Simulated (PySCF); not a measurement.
Dipole moment and polarisability of (FGaNMe)3 ring

(FGaNMe)3 ring, C3H9F3Ga3N3.
Structure used (PBE0-D3(BJ)/def2-SVP), in Å, numbered top down from 1:
```
atom  x, y, z in Å
Ga1    0.712    1.567   -0.521
F2     1.444    3.088   -1.000
N3     1.610    0.019   -0.878
C4     2.885    0.038   -1.592
Ga5    0.856   -1.550   -0.331
F6     1.721   -3.055   -0.596
N7    -0.747   -1.602    0.537
C8    -1.339   -2.873    0.950
Ga9   -1.597   -0.020    0.855
F10   -3.127   -0.037    1.715
N11   -0.886    1.585    0.357
C12   -1.587    2.838    0.628
H13    2.759   -0.134   -2.675
H14    3.391    1.010   -1.478
H15    3.571   -0.738   -1.218
H16   -0.565   -3.613    1.209
H17   -1.962   -3.321    0.156
H18   -1.984   -2.748    1.834
H19   -0.881    3.676    0.740
H20   -2.175    2.777    1.558
H21   -2.288    3.109   -0.181
```

Level: CAM-B3LYP/def2-SVPD (PySCF), static field, nuclei fixed, core orbitals frozen in the response. The polarisability tensor in these axes (au):

```
x   132.90  -2.03 -23.01
y    -2.03 145.10  -3.48
z   -23.01  -3.48 102.85
```

Q: What are the eigenvalues, a third of the trace, and Δα (Δα² = ½Σ(αi − αj)² over the three pairs)?

A: Principal values 90.10, 145.24 and 145.50 au; mean 126.95 au = 18.81 Å³ = 20.93 × 10⁻⁴⁰ C²·m²/J; Δα = 55.27 au (44 % of the mean).

Q: What is the dipole moment, and where does it point?

A: (-0.14, 0.01, -0.24) D, 0.27 D in size, pointing from the negative to the positive side. Measured along this direction, the outermost atoms are H16 at the negative end and H21 at the positive end.

Q: Molar refractivity from α?

A: Lorentz–Lorenz: R = (4π/3)N_A α = 2.5225 cm³/(mol·Å³) × 18.81 Å³ = 47.5 cm³/mol, in the limit of long wavelengths.

Q: Refractivity n − 1 of an ideal gas of it at 273.15 K and 1 atm, from the electronic α?

A: N = p/kT = 2.6868 × 10¹⁹ cm⁻³, so n − 1 = 2π × N × 18.81 × 10⁻²⁴ cm³ = 3176 × 10⁻⁶ at long wavelengths.

Q: What are the principal values of the traceless quadrupole moment, Θ = ½Σq(3rr − r²1), about the centre of nuclear charge?

A: -9.30, -9.19, 18.50 D·Å. The values depend on the origin, since the dipole doesn't vanish. The electronic extent ⟨r²⟩ about the same centre is 3973 bohr², a root-mean-square distance of 2.57 Å for the 168 electrons.

Q: Rayleigh depolarisation ratio (linearly polarised light, static tensor)?

A: ρ = 3Δα²/(45ᾱ² + 4Δα²) = 9164.6/(725198 + 12219.5) = 0.0124.

Geometry: PBE0-D3(BJ)/def2-SVP, one conformer, isolated molecule. The calculation is non-relativistic, for gallium too.

These values come from a run that also computed excited states. Run on 2 threads of an Intel Xeon Platinum 8375C at 2.90 GHz (shared host).
